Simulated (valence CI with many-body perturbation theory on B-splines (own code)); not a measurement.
# Sensitivity of CI+MBPT for Lv LXXXIV

Calculated by valence CI with perturbative core correlation (CI+MBPT): five valence electrons over a frozen Dirac-Fock core [Ar] 3d10, radial functions for each j: 6 s, 6 p, 5 d, 3 f, 1 g, with the one-electron correlation potential Σ1 (screened to all orders), the two-electron term Σ2, the three-electron term Σ3, Breit, model QED; selected single and double excitations, second order for the rest, scaled by the run's own slope (own B-spline code, finite nucleus).

No measured spectrum was set against this ion. As an estimate, large intervals hold to a few tenths of a per cent, small ones and those within an open d or f shell to about a per cent. Among the levels kept, up to 470 cm⁻¹ of a level comes from second order outside the variational space, and about a tenth of that is noise between levels of different J, which matters for small intervals. The start configuration was taken from a lighter ion of the sequence.

The reference run has the lowest level (4s^2 4p1/2^2 4p3/2) J=3/2 and an ionisation energy of 7243.19 eV. Its largest variational space holds 10000 state functions.

Levels are named by their leading jj configuration (3d3/2^4 stands for four electrons in 3d with j = 3/2), which in mixed levels can hold well under half, so a name can repeat and another be missing. Letters in brackets count levels of one name in rising energy.

Changed runs:
A. orbitals per symmetry with explicit Σ2 and valence Breit (the others get mean screening factors) 5 → 2; three-electron term on → off
B. Breit term on → off; core polarisation of operators on → off
C. hole-hole ladder in Σ2 on → off
D. start configuration 4s2 4p3 → 4s2 4p4 (bad on purpose)

Excitation energies of the reference run in cm⁻¹, and shifts in cm⁻¹:

```csv
Level,Reference,A,B,C
(4s^2 4p1/2^2 4d3/2) J=3/2,2543850,-41,-442,-39
(4s^2 4p1/2^2 4d5/2) J=5/2,4292370,+136,+23942,-55
(4s^2 4p1/2^2 4f5/2) J=5/2,6978530,+2715,+33216,-382
(4s^2 4p1/2^2 4f7/2) J=7/2,7547030,+3133,+49150,-388
(4s^2 4p1/2 4p3/2^2) J=3/2,9402980,-251,+103181,-244
(4s^2 4p1/2 4p3/2^2) J=5/2,9474230,+19,+105686,-214
(4s^2 4p1/2 4p3/2^2) J=1/2,9581160,+313,+102015,-111
(4s 4p1/2^2 4p3/2^2) J=5/2,11197900,-1046,+45357,-195
(4s 4p1/2^2 4p3/2^2) J=1/2,11428900,-396,+43492,-55
(4s 4p1/2^2 4p3/2^2) J=3/2,11439700,-470,+47630,-129
(4s^2 4p1/2 4p3/2 4d3/2) J=5/2 [a],11922200,-531,+106078,-306
(4s^2 4p1/2 4p3/2 4d3/2) J=3/2 [a],11939700,-523,+104058,-298
Ionisation energy (eV),7243.19,+0.57,+7.70,-0.049
```

Run D: It gave no result: the electrons of core and valence do not add up to the charge. The program said: "core and valence hold 34 electrons, the ion has 33".

Time and hardware: 4 of the runs behind this took 29 to 37 s of wall time each, on one thread of Arm Neoverse V1. The hosts were shared with other jobs.
